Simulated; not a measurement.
Values are calculated unless marked as measured or tabulated.
Question: Coulomb parameter of the 3d shell of the titanium ion Ti+ in the model configuration [Ar] 3d2 4s1, as a second difference U = [E(n + 0.5) + E(n - 0.5) - 2 E(n)] / (0.5)^2 with all orbitals relaxed. "Bare": the charge of the atom changes with n. "Screened": the 4s shell takes up the change at fixed total charge, which measures U(3d,3d) + U(4s,4s) - 2 U(3d,4s). Level of theory: scalar-relativistic Kohn-Sham, PBE, spin-unpolarised, spherical densities, finite nucleus; Fermi nuclear charge, rms radius 3.5921 fm (a radial shooting solver on a logarithmic mesh with Libxc functionals). Estimate both.

Answer: U(bare) = 11.665 eV, U(screened by 4s) = 2.442 eV, against the Slater integral F0(3d,3d) = 16.747 eV with frozen orbitals.

Run times: 5 timed runs behind this took 0.08 to 0.1 s of wall time each (median 0.09 s), on one thread (processor not recorded).
